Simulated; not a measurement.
Gas-phase electronic energies from the program, PBE0-D4/def2-TZVP geometries. CCSD(T)/CBS is the MP2 limit (def2-TZVPP, def2-QZVPP) plus CCSD(T) − MP2 in def2-TZVPP, frozen cores. This one scheme is used for every species. DFT in def2-TZVPP. B3LYP here is the variant with VWN-RPA as its local correlation; programs differ in this. Each species was taken in one conformer, which may not be the lowest.

Consider the substitution at a C–F bond: `NC(F)S` + `BO` → `BOC(N)S` + H–F.

`NC(F)S`:

Cartesian coordinates in Å:
```
N 0.698 1.003 0.282
C -0.327 0.047 0.178
F -0.620 -0.472 1.420
S 0.146 -1.332 -0.923
H 1.628 0.606 0.303
H 0.630 1.740 -0.401
H -1.237 0.520 -0.194
H -0.917 -2.112 -0.666
```

`BO`:

Cartesian coordinates in Å:
```
B 0.196 -0.344 0.143
O -0.425 0.434 -0.766
H 0.563 -1.420 -0.228
H 0.365 0.044 1.268
H -0.699 1.286 -0.417
```

`BOC(N)S`:

```xyz
11

B     0.429   -0.010    1.768
O    -0.120   -0.524    0.655
C    -0.013    0.149   -0.604
N    -1.262    0.421   -1.201
S     0.894   -0.900   -1.777
H     0.281   -0.624    2.782
H     1.036    1.028    1.716
H     0.529    1.085   -0.443
H    -1.789    1.107   -0.678
H    -1.810   -0.421   -1.317
H     1.824   -1.310   -0.901
```

H–F:

```xyz
2

F    -0.292    0.288    0.209
H     0.292   -0.288   -0.209
```

| level | ΔE (kJ/mol) | difference from CCSD(T)/CBS |
| --- | --- | --- |
| PBE-D4 | 4.5 | 11.4 |
| r2SCAN-D4 | 7.6 | 14.5 |
| PBE0-D4 | 2.3 | 9.2 |
| B3LYP-D4 | 3.7 | 10.6 |
| ωB97X-V | 5.4 | 12.3 |
| ωB97M-V | 4.4 | 11.3 |
| B2PLYP | 4.4 | 11.3 |
| PBE | 10.1 | 17.0 |
| r2SCAN | 9.2 | 16.1 |
| PBE0 | 7.3 | 14.2 |
| B3LYP | 12.6 | 19.5 |
| HF/def2-TZVPP | 14.1 | 21.0 |
| MP2/def2-TZVPP | -10.5 | -3.6 |
| SCS-MP2/def2-TZVPP | -5.1 | 1.8 |
| CCSD/def2-TZVPP | -2.8 | 4.1 |
| CCSD(T)/def2-TZVPP | -5.3 | 1.6 |
| HF/def2-QZVPP | 13.7 | 20.6 |
| MP2/def2-QZVPP | -11.6 | -4.7 |
| SCS-MP2/def2-QZVPP | -6.2 | 0.7 |
| HF/CBS(def2) | 13.6 | 20.5 |
| MP2/CBS(def2) | -12.1 | -5.2 |
| CCSD/CBS(def2) | -4.3 | 2.6 |
| CCSD(T)/CBS | -6.9 | 0 |

Largest T1 diagnostic among the species: 0.014.

In def2-TZVPP, CCSD(T) changes the Hartree–Fock value by −19.4 kJ/mol (the triples alone add −2.5 kJ/mol) and MP2 changes it by −24.7 kJ/mol. The D4 term adds −8.8 kJ/mol with B3LYP and −5.0 kJ/mol with PBE0; it sums over pairs of atoms, weighted by their polarisabilities, and B3LYP, whose exchange is more repulsive, gets the larger term.

CCSD(T)/CBS has its own doubt, a few kJ/mol and more with outer-core shells, so smaller differences from it don't rank the levels.

Wall-clock times of runs on species here (2 to 11 atoms): PBE-D4/def2-TZVPP single point (4 runs), 0.2 to 2.5 s each on 2 to 4 threads; B3LYP-D4/def2-TZVPP single point (4 runs), 0.25 to 4.4 s each on 2 to 4 threads; r2SCAN-D4/def2-TZVPP single point (4 runs), 0.5 to 4.8 s each on 2 to 4 threads; PBE0-D4/def2-TZVP vibrational analysis (3 runs), 1.2 to 85 s each on 2 threads; CCSD(T)/def2-QZVPP single point (2 runs), 0.75 to 37 s each on 2 threads; CCSD(T)/def2-TZVPP single point (4 runs), 0.25 s to 2.6 min each on 2 to 4 threads. They ran on Arm Neoverse V1 or Arm Neoverse V2 (where recorded). Some hosts were shared, so the times are rough. The program was a development build.
